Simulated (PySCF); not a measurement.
## Spin states and ions at one geometry of [Ra(NCS)]+

PySCF 2.14.0, RKS PBE0, Ra CRENBL with ECP78, N def2-SVP, C def2-SVP, S def2-SVP; non-relativistic Hamiltonian with scalar-relativistic core potentials where named; density fitting; no spin-orbit coupling; singlets restricted, open shells unrestricted. The geometry is relaxed for charge +1, singlet, vacuum:

```xyz
4

Ra    0.0000    0.0000   -0.7130
N     0.0000    0.0000    1.7054
C     0.0000    0.0000    2.9150
S     0.0000    0.0000    4.4891
```

Energies count from the relaxed state; an electron taken off or put on is at rest in vacuum. Charges and spins are Mulliken's.

**Question.** Order these states by energy, lowest first.
A. charge +2, doublet, vacuum
B. charge +1, triplet, vacuum
C. charge +1, singlet, vacuum
D. charge 0, doublet, vacuum

**Answer.** D (-5.09 eV), C (0.00 eV), B (3.18 eV), A (11.67 eV).

**Question.** How do charge and spin on the first atom follow?

**Answer.** 
```csv
state,spin squared,charge on Ra1 (e),spin on Ra1 (e),dipole about the centre of mass (D)
"charge +1, singlet, vacuum",0.00,1.56,0.00,10.60
"charge +1, triplet, vacuum",2.03,0.85,1.01,3.90
"charge +2, doublet, vacuum",0.77,1.80,0.00,1.79
"charge 0, doublet, vacuum",0.75,0.67,1.00,6.69
```

With an electron taken off (doublet) the charges change, summed by element, by Ra +0.25 e, N +0.18 e, C +0.05 e, S +0.52 e. The vertical ionisation energy is 11.67 eV, against −ε(HOMO) = 9.54 eV of the relaxed state. The level lies 2.1 eV too high, as is usual for semilocal functionals and global hybrids, which keep a self-interaction error.

With an electron put on (doublet) the charges change, summed by element, by Ra -0.89 e, N +0.04 e, C -0.02 e, S -0.14 e. The vertical electron affinity is 5.09 eV, against −ε(LUMO) = 6.25 eV of the relaxed state.

Open shells may have lower solutions than those found.

Timing: 5 timed runs behind this (inputs of 4 atoms) took 1.2 to 9.2 s of wall time each (median 2.3 s), on 2 threads of Arm Neoverse V1. The hosts were shared with other jobs.
